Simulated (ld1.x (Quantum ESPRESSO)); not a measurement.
## Building the RRKJ potential for Gd (Z = 64) (LDA (PZ), scalar-relativistic).

ld1.x (Quantum ESPRESSO) 7.5 was run on this input:

```
&input
   title='Gd', zed=64., rel=1, dft='PZ', iswitch=3,
   config='[Xe] 4f7 5d1 6s2 6p0',
   nld=4, rlderiv=3.95, eminld=-6.0, emaxld=5.0, deld=0.02
 /
 &inputp
   pseudotype=2, tm=.false., lloc=2,
   nlcc=.true.,
   file_pseudopw='Gd.UPF', file_wfcaegen='ae.wfc', file_wfcncgen='nc.wfc', file_beta='beta', file_chi='chi'
 /
4
5S  1  0   2.00   0.00  1.35  1.35  0.0
5P  2  1   6.00   0.00  1.40  1.40  0.0
4F  4  3   7.00   0.00  1.45  1.45  0.0
5D  3  2   1.00   0.00  3.65  3.65  0.0
 &test
   configts(1)='4f7 5s2 5p6 5d1 6s2 6p0'
 /
```

Command:

```bash
ld1.x < Gd.in > Gd.out
```

Output (shortened: banner, matrices, multipoles, cross overlaps and the repeated all-electron block are left out):

```
[... start of the log left out ...]
     s(3P/3P) =  1.000000  <r> =   0.2432  <r2> =    0.0685  r(max) =   0.2212
     s(4S/4S) =  1.000000  <r> =   0.5531  <r2> =    0.3454  r(max) =   0.5174
     s(4P/4P) =  1.000000  <r> =   0.5855  <r2> =    0.3900  r(max) =   0.5372
     s(3D/3D) =  1.000000  <r> =   0.2213  <r2> =    0.0575  r(max) =   0.1811
     s(5S/5S) =  1.000000  <r> =   1.3313  <r2> =    1.9951  r(max) =   1.1956
     s(5P/5P) =  1.000000  <r> =   1.5622  <r2> =    2.7765  r(max) =   1.3547
     s(4D/4D) =  1.000000  <r> =   0.6362  <r2> =    0.4697  r(max) =   0.5577
     s(4F/4F) =  1.000000  <r> =   0.8655  <r2> =    0.9885  r(max) =   0.5647
     s(5D/5D) =  1.000000  <r> =   2.8265  <r2> =    9.8750  r(max) =   1.9711
     s(6S/6S) =  1.000000  <r> =   3.9476  <r2> =   17.7174  r(max) =   3.3321
     s(6P/6P) =  1.000000  <r> =   5.5386  <r2> =   35.3255  r(max) =   4.5545

     ------------------------ End of All-electron run ------------------------

     --------------------- Generating NC pseudopotential ---------------------

      Generating local pot.: lloc=2, matching radius rcloc =   3.6500

      Computing core charge for nlcc:

       r > 0.84 : true rho core
       r < 0.84 : rho core = a sin(br)/r    a=  37.22  b=   3.15

      Integrated core pseudo-charge :  15.13
     Message from routine compute phi:
     negative determinant

      ld=  -0.507058 f2ae -2.483404 faenor  0.539907
           0        1264        1263   101.10068653339655

 %%%%%%%%%%%%%%%%%%%%%%%%%%%%%%%%%%%%%%%%%%%%%%%%%%%%%%%%%%%%%%%%%%%%%%%%%%%%%%
     Error in routine compute_chi (1):
     n is too large
 %%%%%%%%%%%%%%%%%%%%%%%%%%%%%%%%%%%%%%%%%%%%%%%%%%%%%%%%%%%%%%%%%%%%%%%%%%%%%%

     stopping ...
```

The run stopped because the Bessel-function wave could not be built (negative determinant in compute_phi), and the routine for χ then failed on it.

The run took about 0.18 s on one core of a shared server CPU.
